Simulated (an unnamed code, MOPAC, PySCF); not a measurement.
Torsion H5–C1–O2–Se3 in CH5NOSe (SMILES CO[Se]N); at each angle all else is relaxed with GFN2-xTB, and the levels are single points there.
Geometry at 60° (charge 0, multiplicity 1):
```tsv
atom	x (Å)	y (Å)	z (Å)
C	-1.5040	-0.0232	0.3448
O	-0.8361	0.6854	-0.6667
Se	-0.0534	2.3003	-0.2477
N	1.6529	1.8275	0.1369
H	-2.3326	0.5505	0.7682
H	-0.8290	-0.3211	1.1542
H	-1.8996	-0.9211	-0.1330
H	1.7575	1.2714	0.9782
H	2.1315	1.3830	-0.6380
```

On the grid 0° to 120°, 120° is the highest and 60° the lowest point at MP2/CBS(cc-pVTZ, cc-pVQZ) + ΔCCSD(T)/cc-pVTZ.

Frozen-core correlation. Filled d and f shells under p-block atoms count as core. CBS(a, b) extrapolates the correlation energy as X⁻³ and adds the Hartree–Fock energy of set b. Rows in 3-21G, 6-31G* carry no dispersion term and start afresh at each structure (6-31G* with six Cartesian d functions); the Pople sets are all-electron and without relativity. MP2/6-31G* freezes PySCF's default core, which leaves 3d correlated. The state reached by AM1, PM7 isn't checked; PM7 holds dispersion and hydrogen-bond terms.

Codes used: unnamed code; MOPAC for AM1, PM7 (differences of heats of formation); PySCF for 3-21G rows, 6-31G* rows, the dispersion terms. Values without a source in brackets are computed.

Other levels give for the energy at 120° less that at 60°: PBE/def2-TZVPP 0.87; B3LYP/def2-TZVPP 0.92; B3LYP-D3(BJ)/def2-TZVPP 0.98; wB97M-V/def2-TZVPP 0.92; MP2/CBS(cc-pVTZ, cc-pVQZ) + ΔCCSD(T)/cc-pVTZ 1.01 kcal/mol.

Question: What do these common cheap choices give for the same quantity: AM1, PM7, HF/3-21G, HF/6-31G*, BP86/6-31G*, B3LYP/6-31G*, M06-2X/6-31G*, MP2/6-31G*?

Answer: AM1 1.29; PM7 0.76; HF/3-21G 0.78; HF/6-31G* 1.23; BP86/6-31G* 1.04; B3LYP/6-31G* 1.12; M06-2X/6-31G* 1.19; MP2/6-31G* 1.36 kcal/mol. They span 0.76 to 1.36 kcal/mol.
